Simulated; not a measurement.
Reactions of `[AlH2][SiH2][SiH]1C[SiH2]1`.

Gas-phase electronic energies from the program, PBE0-D4/def2-TZVP geometries. CCSD(T)/CBS adds triple-zeta CCSD(T) − MP2 to the extrapolated MP2 energy (def2 sets, frozen cores). This one scheme is used for every species. Functionals use def2-TZVPP. Each species was taken in one conformer, which may not be the lowest. Close contacts that the SMILES don't draw, and that count in the energies: H···Al 1.99 Å in `[AlH2][SiH2][SiH]1C[SiH2]1`; O···B 1.68 Å in `BCO`.

```csv
reaction,PBE0-D4 (kcal/mol),r2SCAN-D4 (kcal/mol)
`[AlH2][SiH2][SiH]1C[SiH2]1` + `BCO` → `BCO[SiH2][AlH2]` + `C1[SiH2][SiH2]1`,-1.5,-3.7
`[AlH2][SiH2][SiH]1C[SiH2]1` + `O[SiH3]` → `[AlH2][SiH2]O[SiH3]` + `C1[SiH2][SiH2]1`,-6.9,-9.3
`[AlH2][SiH2][SiH]1C[SiH2]1` + NH₃ → `N[SiH2][AlH2]` + `C1[SiH2][SiH2]1`,6.2,4.5
`[AlH2][SiH2][SiH]1C[SiH2]1` + `BC` → `CB[SiH2][AlH2]` + `C1[SiH2][SiH2]1`,11.6,10.6
```

Problem. Give the CCSD(T)/CBS values in the same order. (An estimate is asked.)

Solution. The program gave: -6.6, -11.8, 2.5, 10.7 kcal/mol.

Largest T1 diagnostic: 0.014, for `[AlH2][SiH2][SiH]1C[SiH2]1`.

Wall times of runs on species here (4 to 14 atoms): PBE0-D4/def2-TZVPP single point (10 runs), 0.46 to 5.5 s each on 2 to 4 threads; PBE0-D4/def2-TZVP vibrational analysis (7 runs), 7.5 s to 4.4 min each on 2 threads. They ran on various AMD EPYC and Arm Neoverse processors (where recorded). Some hosts were shared, so the times are rough. The program was a development build.
